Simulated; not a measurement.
A nudged elastic band was laid between two geometries of FH + H2O + H4Sn (10 atoms, charge 0, multiplicity 1).

Method: UKS PBE0-D4/def2-SVP.

* movable images: 5
* climbing image: yes
* spring: 5.0 eV/Å²
* optimiser: quadratic models (default)
* start path: through a guess of the saddle point
* force threshold: 0.03 eV/Å
* iteration limit: 60
* end points: relaxed

First end point:

```xyz
10
Properties=species:S:1:pos:R:3
Sn -0.826 -1.193 -0.315
H 0.853 -0.914 -0.655
H -1.042 -2.833 -0.799
H -1.136 -1.073 1.353
H -1.789 -0.210 -1.319
H 0.584 1.605 0.775
O -0.342 1.593 0.487
H 1.803 0.075 0.135
F 2.251 0.753 0.602
H -0.356 2.197 -0.263
```

Last end point:

```xyz
10
Properties=species:S:1:pos:R:3
Sn -1.368 -0.609 0.090
H 2.505 -0.085 -1.355
H -0.299 -1.756 -0.579
H -1.726 -0.820 1.736
H -2.761 -0.398 -0.887
H 0.762 0.783 0.940
O -0.449 1.203 0.070
H 2.259 -0.040 -0.635
F 1.331 0.184 1.432
H -0.254 1.539 -0.813
```

**Question.** What changes between the two ends?

**Answer.** Bonds broken: Sn1–H2, H6–O7, H8–F9. Bonds formed: Sn1–O7, H2–H8, H6–F9. FH + H2O + H4Sn becomes FH + H2 + H4OSn.

**Question.** Give the energies along the band, and the barrier.

**Answer.** The forces met the threshold. The highest image is number 2 of 0 to 6, 1.07 eV above the first end and 1.06 eV above the last; the last end lies 0.01 eV above the first. A vibrational analysis at the climbing image gives one clearly imaginary mode, 1027i cm⁻¹: a first-order saddle point. The orbitals stay closed-shell, which can raise the energy where a bond breaks towards radicals; this wasn't checked here.

| image | path coordinate (Å) | energy (eV) | Sn1–H2 (Å) | H6–O7 (Å) | H8–F9 (Å) |
| --- | --- | --- | --- | --- | --- |
| 0 | 0.00 | 0.00 | 1.74 | 0.97 | 0.94 |
| 1 | 1.37 | 0.21 | 1.73 | 0.97 | 0.94 |
| 2 | 2.74 | 1.07 | 2.06 | 1.11 | 1.23 |
| 3 | 4.19 | 0.10 | 3.18 | 1.57 | 2.13 |
| 4 | 5.64 | 0.07 | 3.55 | 1.57 | 2.19 |
| 5 | 7.08 | 0.04 | 4.10 | 1.56 | 2.21 |
| 6 | 8.53 | 0.01 | 4.17 | 1.55 | 2.28 |

**Question.** What is the geometry of the highest image?

**Answer.** 
```xyz
10
Properties=species:S:1:pos:R:3
Sn -0.908 -0.807 -0.138
H 1.059 -0.970 0.453
H -0.390 -1.785 -1.447
H -1.260 -1.541 1.363
H -2.358 -0.027 -0.694
H 0.919 1.282 0.167
O -0.183 1.227 0.078
H 1.608 -0.196 0.408
F 2.091 0.930 0.315
H -0.577 1.886 -0.504
```

**Question.** What are the harmonic wavenumbers there?

**Answer.** 1027i, 66, 181, 234, 331, 465, 534, 610, 651, 716, 765, 796, 827, 904, 1099, 1211, 1350, 1675, 1813, 1847, 1922, 1962, 2324, 3904 cm⁻¹.

The band took 38 iterations and of the order of 12 core-minutes.

The run took 6.1 min on 2 threads of AMD EPYC 9R14 (Zen 4) (shared host), peak memory 0.28 GiB.
